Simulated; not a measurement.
Start from `C[CH](C)[AlH][OH]` and change one element to get `C[CH](C)[AlH][SH]`.

PBE0-D4/def2-TZVP geometries, multiplicity 1. Each molecule was computed in one conformer, which needn't be the lowest.

```csv
property,`C[CH](C)[AlH][OH]`
size of the dipole moment (ωB97M-V/def2-TZVPP) / D,0.63
HOMO–LUMO gap (PBE0/def2-TZVPP) / eV,6.62
"ideal-gas entropy at 298 K and 1 bar (rigid rotor, harmonic PBE0-D4/def2-TZVP) / J/(mol·K)",368
size of the dipole moment (PBE/def2-TZVPP) / D,0.53
zero-point energy (PBE0-D4/def2-TZVP) / kJ/mol,297.1
HOMO energy (PBE0/def2-TZVPP) / eV,-7.18
```

(1) What does the change do to each property? (An estimate is asked.)

Answers

(1) The calculation gave: 
| property | `C[CH](C)[AlH][SH]` | shift |
| --- | --- | --- |
| size of the dipole moment (ωB97M-V/def2-TZVPP) / D | 1.87 | 1.24 |
| HOMO–LUMO gap (PBE0/def2-TZVPP) / eV | 6.40 | -0.22 |
| ideal-gas entropy at 298 K and 1 bar (rigid rotor, harmonic PBE0-D4/def2-TZVP) / J/(mol·K) | 376 | 8 |
| size of the dipole moment (PBE/def2-TZVPP) / D | 1.86 | 1.33 |
| zero-point energy (PBE0-D4/def2-TZVP) / kJ/mol | 286.9 | -10.2 |
| HOMO energy (PBE0/def2-TZVPP) / eV | -7.38 | -0.20 |

With PBE0 the HOMO falls by 0.20 eV and the LUMO falls by 0.42 eV, so the gap narrows by about 0.22 eV. PBE moves the HOMO by -0.21 eV and ωB97M-V by -0.16 eV. Dipoles are sizes alone; their direction can turn. Modes under 60 cm⁻¹, often nearly free rotors, make the harmonic entropy too high.

Positive LUMOs are unbound, so they and the gaps depend on the basis.

Wall times of runs on species here (14 atoms): PBE0-D4/def2-TZVPP single point (2 runs), 3 to 4.7 s each; B97M-V/def2-TZVPP single point (2 runs), 8 to 15 s each; wB97M-V/def2-TZVPP single point (2 runs), 10 to 18 s each; PBE0-D4/def2-TZVP relaxation (2 runs), 32 s to 2.1 min each; PBE0-D4/def2-TZVP vibrational analysis (2 runs), 3.1 to 4.6 min each. They ran on 4 threads of AMD EPYC 7B13 or Arm Neoverse V1. The hosts were shared, and the program was a development build.
